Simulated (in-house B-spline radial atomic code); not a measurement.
Checks on a self-consistent run for the rutherfordium ion Rf²⁺, [Rn] 5f14 7s2. Computed with a radial B-spline atomic code at the basis-set limit: Dirac-Hartree-Fock, average of configuration, Fermi nucleus of rms radius 5.95324 fm.

```
orbital  q       ε (Eh)     <1/r>         <r²>  small-component weight
  1s1/2  2  -5809.68449   155.765  0.000181324                 0.17074
  2s1/2  2  -1148.27435   40.6543   0.00261112                 0.04134
  2p1/2  2  -1111.78778   40.7543   0.00174106                0.041657
  2p3/2  4   -847.27413   26.2985   0.00289085                0.033144
  3s1/2  2   -304.94092   14.5192    0.0170279                0.014433
  3p1/2  2   -288.08277   14.4515     0.015086                 0.01443
  3p3/2  4   -224.70516   10.6197    0.0210517                0.011935
  3d3/2  4   -198.86534   10.5008      0.01559                 0.01179
  3d5/2  6   -187.16679   9.84044    0.0171374                0.011218
  4s1/2  2    -85.50477   6.20313    0.0771714               0.0054588
  4p1/2  2    -77.53737   6.09979    0.0757899                0.005366
  4p3/2  4    -59.84619   4.82381     0.100073               0.0044615
  4d3/2  4    -47.41864   4.64531    0.0966462                0.004223
  4d5/2  6    -44.34105   4.41164     0.103938               0.0040092
  5s1/2  2    -21.48115    2.8002     0.313924               0.0018986
  5p1/2  2    -18.04015    2.6878     0.332611               0.0017923
  5p3/2  4    -13.35343   2.20629      0.43742               0.0014458
  4f5/2  6    -27.98881   4.17322    0.0920308               0.0036418
  4f7/2  8    -27.12426   4.08594    0.0953159                0.003553
  5d3/2  4     -8.27481   1.98507     0.521337               0.0012121
  5d5/2  6     -7.56925   1.88991     0.563896                0.001131
  6s1/2  2     -4.03779   1.18315      1.48403              0.00048462
  6p1/2  2     -2.85341    1.0734      1.77655              0.00040907
  6p3/2  4     -2.00616  0.854348      2.58467              0.00027602
  5f5/2  6     -1.76490   1.43711     0.989501              0.00069431
  5f7/2  8     -1.64688   1.39427      1.05306              0.00065928
  7s1/2  2     -0.82181  0.429743      9.54947              7.1798e-05
```

Electron-electron repulsion V_ee = 13495.8265 hartree.

Problem. What total energy follows from the eigenvalues?

Solution. The eigenvalues count the repulsion twice, so E = Σqε - V_ee = -25196.223 - 13495.826 = -38692.049 hartree; the run printed -38692.049.

Problem. Does the Dirac virial theorem hold?

Solution. For a point nucleus E = -2c²Σq·w, with w the small-component weight. Here Σq·w = 1.028 and c = 137.0360, so the ratio E/(-2c²Σq·w) is 1.002158; the finite nucleus accounts for the departure from 1.

Problem. What diamagnetic shielding (Lamb formula) and susceptibility (Langevin formula) do the radii give?

Solution. σ = (α²/3)Σq<1/r> = 995.333/(3·137.036²) = 17668 ppm, and χ = -0.79199×10⁻⁶·Σq<r²> = -49.26×10⁻⁶ cm³/mol with Σq<r²> = 62.197 bohr². Both are non-relativistic formulas without the paramagnetism of open shells; for so heavy an element the full relativistic shielding is larger by tens of per cent and can be twice as large.

Cost: a run of the calculation behind this needed 1.9 s (wall time) on one thread (processor not recorded).
